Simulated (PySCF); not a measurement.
C9H13S (charge +1).
SMILES with atom numbers: `[CH3:1][C:2]([CH3:3])([CH3:4])[c:5]1[cH:6][cH:7][cH:8][s+:9][cH:10]1` (hydrogens: H11, H12, H13 on C1; H14, H15, H16 on C3; H17, H18, H19 on C4; H20 on C6; H21 on C7; H22 on C8; H23 on C10)

The same species was optimised twice, with GFN2-xTB and with PBE0-D3(BJ)/def2-SVP (PySCF), and the same property calculations (PySCF, gas phase) were run on both structures.

```tsv
coordinate	GFN2-xTB	PBE0-D3(BJ)/def2-SVP	change
C5–C10 (Å)	1.381	1.389	+0.008
C7–C8 (Å)	1.374	1.383	+0.009
C2–C5 (Å)	1.519	1.527	+0.008
C8–S9 (Å)	1.686	1.678	-0.008
S9–C10 (Å)	1.691	1.684	-0.007
C6–C7 (Å)	1.388	1.395	+0.007
C5–C6 (Å)	1.403	1.410	+0.007
C2–C3 (Å)	1.530	1.528	-0.002
C1–C2 (Å)	1.537	1.538	+0.001
C2–C4 (Å)	1.537	1.537	0.000
C8–S9–C10 (°)	103.1	104.1	+1.0
C3–C2–C5 (°)	112.9	111.9	-1.0
C2–C5–C6 (°)	119.0	119.7	+0.7
C5–C6–C7 (°)	124.4	124.9	+0.5
C6–C5–C10 (°)	119.5	119.0	-0.5
C6–C7–C8 (°)	123.4	122.9	-0.5
C3–C2–C4 (°)	108.6	109.1	+0.5
C1–C2–C3 (°)	108.6	109.0	+0.4
C1–C2–C5–C6 (°)	60	60	0
```

Rotational constants: A = 2187, B = 786.8, C = 663.3 MHz (GFN2-xTB) against A = 2177, B = 783.2, C = 660.3 MHz (PBE0-D3(BJ)/def2-SVP). Point groups within 0.08 Å: Cs and Cs. Atoms that the bonding makes alike are paired by their places after alignment.

On the GFN2-xTB structure: HOMO (eV) -12.76 [PBE0/pcSseg-1]; LUMO (eV) -7.62 [PBE0/pcSseg-1]; GIAO shielding of C1/C3/C4 (mean) (ppm) 154.7 [PBE0/pcSseg-1]; GIAO shielding of C2 (ppm) 144.2 [PBE0/pcSseg-1]; GIAO shielding of C5 (ppm) 14.2 [PBE0/pcSseg-1]; GIAO shielding of C6 (ppm) 27.3 [PBE0/pcSseg-1]; GIAO shielding of C7 (ppm) 44.5 [PBE0/pcSseg-1]; GIAO shielding of C8 (ppm) 22.0 [PBE0/pcSseg-1]; GIAO shielding of S9 (ppm) 143.1 [PBE0/pcSseg-1]; GIAO shielding of C10 (ppm) 26.4 [PBE0/pcSseg-1].

Question: What do these properties become on the PBE0-D3(BJ)/def2-SVP structure?

Answer: 
| property | level | on GFN2-xTB | on PBE0-D3(BJ)/def2-SVP | change |
| --- | --- | --- | --- | --- |
| HOMO (eV) | PBE0/pcSseg-1 | -12.76 | -12.77 | -0.01 |
| LUMO (eV) | PBE0/pcSseg-1 | -7.62 | -7.56 | +0.06 |
| energy, GFN2-xTB geometry as zero (kcal/mol) | PBE0/pcSseg-1 | 0.0 | -0.4 | -0.4 |
| GIAO shielding of C1/C3/C4 (mean) (ppm) | PBE0/pcSseg-1 | 154.7 | 152.7 | -2.0 |
| GIAO shielding of C2 (ppm) | PBE0/pcSseg-1 | 144.2 | 143.2 | -1.0 |
| GIAO shielding of C5 (ppm) | PBE0/pcSseg-1 | 14.2 | 12.0 | -2.2 |
| GIAO shielding of C6 (ppm) | PBE0/pcSseg-1 | 27.3 | 26.0 | -1.3 |
| GIAO shielding of C7 (ppm) | PBE0/pcSseg-1 | 44.5 | 42.5 | -2.0 |
| GIAO shielding of C8 (ppm) | PBE0/pcSseg-1 | 22.0 | 22.4 | +0.4 |
| GIAO shielding of S9 (ppm) | PBE0/pcSseg-1 | 143.1 | 142.4 | -0.7 |
| GIAO shielding of C10 (ppm) | PBE0/pcSseg-1 | 26.4 | 26.1 | -0.3 |

The heavy atoms differ by 0.014 Å rms after alignment (one structure mirrored). Among bonds between heavy atoms C2–C5, C5–C10, C7–C8 and C8–S9 change most and about equally (-0.008 to +0.009 Å). Changes are differences of the printed values. Neither structure is proved a minimum here. Isolated species at its PBE0-D3(BJ)/def2-SVP geometry, gas phase.

Shape of the structure used: `[CH3:1][C:2]([CH3:3])([CH3:4])[c:5]1[cH:6][cH:7][cH:8][s+:9][cH:10]1`: C1–C2–C5–C6 60°.

Wall-clock times with 23 atoms in the input: PBE0/pcSseg-1 NMR shielding (2 runs), 59 to 76 s each; PBE0-D3(BJ)/def2-SVP geometry optimisation, 5.7 min. They ran on one thread of Arm Neoverse V1 (where recorded). Each time covers all that its run computed. Some hosts were shared, so the times are rough.
